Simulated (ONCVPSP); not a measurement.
Before and after: ONCV potential for Pu (Z = 94)

- Element: plutonium
- Generator: ONCVPSP 4.0.1
- Type: optimised norm-conserving Vanderbilt (ONCV)
- Functional: PBE
- Relativity: scalar-relativistic
- Frozen core: [Xe] 4f14 5d10
- Valence charge: 16
- Reference configuration: 5f6 6s2 6p6 7s2
- Partial waves: 6s+7s: rc 2.30 bohr, ncon 4, nbas 7, qcut 4.1 1/bohr, 2 projectors; 6p: rc 2.70 bohr, ncon 4, nbas 7, qcut 4.7 1/bohr, 2 projectors, debl 1.1 Ha; d scattering state at 0.02 Ha: rc 2.65 bohr, ncon 4, nbas 9, qcut 3.1 1/bohr, 2 projectors, debl 2.6 Ha; 5f: rc 1.60 bohr, ncon 3, nbas 8, qcut 9.6 1/bohr, 2 projectors, debl 3.5 Ha
- Local potential: polynomial inside 1.55 bohr (lpopt 1, dvloc0 0 Ha)
- Core correction: none

In the d channel the program set the typed energies aside and used 0.050, 2.650 Ha.

All-electron outer shells of the reference configuration (PBE, scalar-relativistic, ld1.x):

| shell | level (eV) | outermost node (bohr) | outermost maximum (bohr) |
| --- | --- | --- | --- |
| 6s | -49.01 | 0.75 | 1.29 |
| 6p | -22.38 | 0.85 | 1.56 |
| 7s | -3.85 | 1.69 | 3.47 |
| 5f | -1.97 | 0.42 | 0.99 |

Change: s: qcut 6.1.

Cutoffs: the cutoffs (Ha) at which the residual kinetic energy of the hardest occupied pseudo-wave falls to 1 and 0.1 mHa per electron; they do not see the model core or the augmentation charge, which bear on the density cutoff. Errors are all-electron minus pseudo energies relative to the spin-unpolarised reference configuration.

**Question.** How do hardness, ghosts and transferability respond?

**Answer.** The potential gets neither clearly harder nor softer (38 Ha and 43 Ha → 38 Ha and 43 Ha); the f channel sets the loose cutoff, while the largest relative change is in s, which becomes harder; of the 3 tests that both files solve, the error grows in 1 and shrinks in 1 by more than 15 % and 0.3 meV (median size 7.8 → 10.1 meV); the range in which the s phases agree widens (upper end 2.0 → 3.2); neither file shows a bound ghost.

| quantity | base | changed |
| --- | --- | --- |
| cutoff, loose | 38 Ha | 38 Ha |
| cutoff, tight | 43 Ha | 43 Ha |
| loose cutoff by channel | s 7.5 Ha, p 5.0 Ha, f 38 Ha | s 12 Ha, p 5.0 Ha, f 38 Ha |
| bound ghosts | none | none |
| GHOST(+) flags under 300 eV | s at 66.8 eV | s at 89.8 eV |
| tests with a reliable result | 3 of 4 | 3 of 4 |
| error for 5f6 6s2 6p6 7s1, meV [ΔE 6.33 eV] | -3.5 | -3.9 |
| error for 5f6 6s2 6p6 7s0, meV [ΔE 18.05 eV] | -7.8 | -10 |
| error for 5f6 6s2 6p6 6d1 7s0, meV [ΔE 8.53 eV] | -13 | -10 |
| s: phases at 2.34 bohr within 0.05 rad from the reference energy up to (Ha; the scan ends near 5) | 2.0 | 3.2 |
| p: phases at 2.75 bohr within 0.05 rad from the reference energy up to (Ha; the scan ends near 5) | 3.2 | 3.2 |
| d: phases at 2.70 bohr within 0.05 rad from the reference energy up to (Ha; the scan ends near 5) | to the end of the scan | to the end of the scan |
| f: phases at 1.62 bohr within 0.05 rad from the reference energy up to (Ha; the scan ends near 5) | to the end of the scan | to the end of the scan |

The phases are scanned on a grid, which can step over a narrow ghost, so a range of agreement may be shorter than given.

Cost: of two timed runs behind this, the shorter took 7.8 s of wall time and the longer 8 s, on one thread (processor not recorded).
